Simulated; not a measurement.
Values are calculated unless marked as measured or tabulated.
Hg3+, configuration [Kr] 4d10 4f14 5s2 5p4 5d9 6d2 (not the ground configuration). Level of theory: scalar-relativistic Kohn-Sham, r2SCAN, spin-polarised, spherical densities, finite nucleus; open shells are filled with parallel spins first (spin-orbit coupling, left out, can overturn this in heavy ions); meta-GGA in the generalised Kohn-Sham scheme; Fermi nuclear charge, rms radius 5.4648 fm (a radial shooting solver on a logarithmic mesh with Libxc functionals).

Unscreened Slater integrals over Kohn-Sham orbitals (eV). They are taken over the spin-up orbitals.

\begin{tabular}{lr}
integral & value \\ \hline
F0(6d,6d) & 7.0834 \\
F2(6d,6d) & 3.9330 \\
F4(6d,6d) & 2.7009 \\
F0(6d,5d) & 8.8858 \\
F2(6d,5d) & 2.1284 \\
F4(6d,5d) & 0.94732 \\
G0(6d,5d) & 0.45066 \\
G2(6d,5d) & 0.58892 \\
G4(6d,5d) & 0.49409 \\
F0(6d,5p) & 9.0798 \\
F2(6d,5p) & 1.7302 \\
G1(6d,5p) & 0.81119 \\
G3(6d,5p) & 0.59119 \\
F0(6d,4f) & 9.4591 \\
F2(6d,4f) & 0.82723 \\
F4(6d,4f) & 0.33417 \\
G1(6d,4f) & 0.20658 \\
G3(6d,4f) & 0.21428 \\
G5(6d,4f) & 0.17780 \\
F0(5d,5d) & 19.232 \\
F2(5d,5d) & 10.200 \\
F4(5d,5d) & 6.8674 \\
F0(5d,5p) & 21.227 \\
F2(5d,5p) & 10.905 \\
G1(5d,5p) & 13.341 \\
G3(5d,5p) & 8.3529 \\
F0(5d,4f) & 24.506 \\
F2(5d,4f) & 6.2085 \\
F4(5d,4f) & 2.9685 \\
G1(5d,4f) & 1.9889 \\
G3(5d,4f) & 1.9398 \\
G5(5d,4f) & 1.5722 \\
F0(5p,5p) & 24.180 \\
F2(5p,5p) & 13.115 \\
F0(5p,4f) & 29.692 \\
F2(5p,4f) & 9.3136 \\
G2(5p,4f) & 3.4219 \\
G4(5p,4f) & 2.9416 \\
F0(4f,4f) & 51.657 \\
F2(4f,4f) & 25.820 \\
F4(4f,4f) & 16.480 \\
F6(4f,4f) & 11.940 \\
\end{tabular}

Derived for the open shells (J is the average intra-shell exchange parameter used in DFT+U). 5p: J = F2/5 = 2.623 eV. 5d: Racah B = F2/49 - 5 F4/441 = 0.1303 eV, C = 35 F4/441 = 0.5450 eV, C/B = 4.18, F4/F2 = 0.673, J = (F2 + F4)/14 = 1.219 eV. 6d: Racah B = F2/49 - 5 F4/441 = 0.04964 eV, C = 35 F4/441 = 0.2144 eV, C/B = 4.32, F4/F2 = 0.687, J = (F2 + F4)/14 = 0.4738 eV.

Time and hardware: the run behind this took 0.19 s of wall time on one thread (processor not recorded).
